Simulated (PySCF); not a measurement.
`C1=CC=CC=C1C=S`, C$_{7}$H$_{6}$S

Geometry (Å), atoms numbered from 1 in this order:
```xyz
14

S     3.4413   -0.9650    0.0596
C     2.3187    0.0408   -0.5478
C     0.8932    0.0711   -0.2377
C     0.0751    1.0177   -0.8775
C    -1.2883    1.0738   -0.6064
C    -1.8500    0.1840    0.3086
C    -1.0466   -0.7628    0.9525
C     0.3128   -0.8198    0.6822
H     2.6256    0.8028   -1.2835
H     0.5223    1.7125   -1.5939
H    -1.9161    1.8128   -1.1091
H    -2.9206    0.2263    0.5234
H    -1.4903   -1.4581    1.6688
H     0.9634   -1.5497    1.1707
```

Theory: quadratic response CAM-B3LYP/def2-SVPD first hyperpolarisability, Taylor convention, gas phase in PySCF. Geometry: PBE0-D3(BJ)/def2-SVP.

**Question.** Give the tensor of the second harmonic β(−2ω;ω,ω) at 1340 nm in the axes of these coordinates.

**Answer.** In au, Taylor convention; rows are the first index (the induced dipole):
|  | xx | yy | zz | xy | xz | yz |
| --- | --- | --- | --- | --- | --- | --- |
| x | -1248.2 | -51.1 | -45.1 | +187.2 | +104.5 | -49.2 |
| y | +193.8 | +47.7 | +21.7 | -50.3 | -42.7 | +8.6 |
| z | +100.9 | +5.9 | -18.4 | -42.0 | -41.8 | +20.0 |

Norm of βᵢ = ⅓ Σⱼ (βᵢⱼⱼ + βⱼᵢⱼ + βⱼⱼᵢ): 1369.3 au, hyper-Rayleigh value 554.7 au.

Run time: a run of the PySCF calculation behind this (14 atoms in its input) took 43 s (wall time) on one thread of Intel Xeon Platinum 8488C, with a peak memory of 0.94 GiB. The host was shared with other jobs, which can slow a run.
